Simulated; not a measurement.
Correlation energies of CH3BBrN, SMILES `BrB1CN1` by basis set

```xyz
7

Br   -0.3648    2.4116    1.2214
B    -0.0716    0.7463    0.3928
C    -0.4919   -0.4880   -0.4434
N     0.8294   -0.2179    0.1669
H    -0.5393   -0.4492   -1.5308
H    -1.0689   -1.3019   -0.0065
H     1.7070   -0.7009    0.1996
```

Total charge 0; spin multiplicity 1. Correlated methods include outer-core shells of Br, which these sets cover unevenly. Scalar relativity is left out up to krypton. All single points use the PBE0-D4/def2-TZVP geometry. Frozen core, restricted reference.

```tsv
basis	HF (Eh)	MP2 corr.	CCSD corr.	(T)	CCSD(T) total
def2-SVP	-2690.77146	-0.61362	-0.63690	-0.01954	-2691.42790
def2-TZVPP	-2691.21791	-0.74276	-0.76246	-0.03184	-2692.01221
def2-QZVPP	-2691.27257	-1.09172	–	–	–
```

Wall-clock times of runs on this molecule (7 atoms): PBE0-D4/def2-SVP single point, 1.2 s; PBE0-D4/def2-TZVP vibrational analysis, 1.7 min. They ran on 2 threads of Arm Neoverse V2. The hosts were shared, so the times are rough. The program was a development build.
